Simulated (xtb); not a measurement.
Input for xtb:
```
$ xtb mol.xyz --gfn 1 --uhf 1 --etemp 10000 --json

# file mol.xyz
6

C     -0.83809205    -0.53136753     0.74537963
C      0.07485540     0.04745986    -0.06657466
C      0.89824084     0.56950310    -0.79887457
H     -0.83974223    -0.32796193     1.80085104
H     -1.57644059    -1.20394750     0.34804593
H      1.60615765     1.01833687    -1.42847936
```

**Question.** Predict the Mulliken partial charges (in e, not CM5) in atom order from xtb 6.7.1 with GFN1-xTB.

**Answer.** C1 -0.11, C2 0.03, C3 -0.10, H4 0.05, H5 0.05, H6 0.07

**Question.** Give the total energy (a free energy at this electronic temperature) at the level GFN1-xTB.

**Answer.** -213.2936 eV
